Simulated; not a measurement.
`B[S][AlH2]` + `O[SiH2][AlH2]` → `[AlH2][O][SiH2][AlH2]` + `BS` at 298.15 K and 1 bar (ligand exchange at the Al–S bond).

Computed with an electronic-structure code on PBE0-D4/def2-TZVP structures; ΔE is electronic, products minus reactants. CBS: MP2 limit from def2 TZ/QZ plus the TZ coupled-cluster correction, frozen cores. This one scheme is used for every species. Each species was taken in one conformer, which may not be the lowest.

```tsv
species	CCSD(T)/CBS energy (Eh)	H − E (kJ/mol)	S (J/(mol·K))
`B[S][AlH2]`	-667.02114	112.0	305.0
`O[SiH2][AlH2]`	-609.28590	134.3	323.9
`[AlH2][O][SiH2][AlH2]`	-851.94680	151.7	400.1
`BS`	-424.38198	90.6	245.0
```

H − E and S are ideal-gas, rigid-rotor, harmonic terms from PBE0-D4/def2-TZVP, for one conformer and one mirror image of each species. 1 Eh = 2625.50 kJ/mol, R = 8.31446 J/(mol·K).

Q: By hand: ΔE, ΔH, ΔS and ΔG.

A: ΔE = (-851.94680) + (-424.38198) − (-667.02114) − (-609.28590) = -0.02174 Eh = -57.1 kJ/mol. Δ(H − E) = 151.7 + 90.6 − 112.0 − 134.3 = -4.0, so ΔH = -61.1 kJ/mol. ΔS = 400.1 + 245.0 − 305.0 − 323.9 = 16.2 J/(mol·K). ΔG = -61.1 − 298.15 × (16.2)/1000 = -65.9 kJ/mol.

Q: By hand: the equilibrium constant, and the temperature at which ΔG would vanish if ΔH and ΔS stayed fixed.

A: log₁₀ K = −ΔG/(RT ln 10) = 11.5. ΔH and −TΔS have one sign here, so there is no such temperature.

ΔH outweighs TΔS. A doubt of 5 kJ/mol in ΔE shifts log₁₀ K by 0.9 here. Other conformers and mirror images would add mixing entropy, several J/(mol·K) or more a flexible species. Modes under 60 cm⁻¹, often nearly free rotors, make the harmonic entropy too high. These are equilibria of isolated gas molecules and say nothing of rates. Largest T1 diagnostic: 0.015 (customary marks: 0.02 for closed shells, 0.045 for open ones).

Wall-clock times of runs on species here (5 to 10 atoms): PBE0-D4/def2-TZVP relaxation (4 runs), 4.1 to 71 s each; PBE0-D4/def2-TZVP vibrational analysis (4 runs), 8 s to 2.8 min each. They ran on 2 threads of various AMD EPYC and Arm Neoverse processors. The hosts were shared, and the program was a development build.
